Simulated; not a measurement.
Isolated molecules relaxed with PBE0-D4/def2-TZVP; ΔE leaves out vibrations. CCSD(T)/CBS adds triple-zeta CCSD(T) − MP2 to the extrapolated MP2 energy (def2 sets, frozen cores). This one scheme is used for every species. For Ge outer-core shells are correlated without core-valence functions, which leaves a few kJ/mol of doubt a bond. Scalar relativity is left out up to krypton.

Reaction (ligand exchange at a Ge–F bond): `[F][GeH]1[CH2][O]1` + HCl → `[Cl][GeH]1[CH2][O]1` + H–F

```tsv
level	ΔE (kcal/mol)
MP2/def2-TZVPP	-5.3
MP2/def2-QZVPP	-5.8
```

What does CCSD(T)/CBS give? (Best estimate.)

The calculation gave: -5.2 kcal/mol. The listed levels differ from it by -0.1, -0.6 kcal/mol.

Largest T1 diagnostic among the species: 0.014.

At CCSD(T), def2-SVP lies +3.7 kcal/mol from the extrapolated value and def2-TZVPP +1.1 kcal/mol. In def2-TZVPP, CCSD(T) changes the Hartree–Fock value by −1.6 kcal/mol (the triples alone add −0.4 kcal/mol) and MP2 changes it by −2.9 kcal/mol. The D4 term adds −1.1 kcal/mol with B3LYP and −0.6 kcal/mol with PBE0; it sums over pairs of atoms, weighted by their polarisabilities, and B3LYP, whose exchange is more repulsive, gets the larger term.

B3LYP here is the variant with VWN-RPA as its local correlation; programs differ in this.

CCSD(T)/CBS has its own doubt, a few kJ/mol and more with outer-core shells, so smaller differences from it don't rank the levels.

Wall-clock times of runs on species here (2 to 7 atoms): CCSD(T)/def2-QZVPP single point (2 runs), 0.75 to 0.95 s each; CCSD(T)/def2-SVP single point (4 runs), 0.1 to 5.5 s each; MP2/def2-QZVPP single point (2 runs), 9.5 to 19 s each; PBE0-D4/def2-TZVP vibrational analysis (4 runs), 1.2 s to 1.8 min each. They ran on 2 threads of AMD EPYC 9R45 or Arm Neoverse V1 (where recorded). Some hosts were shared, and the program was a development build.
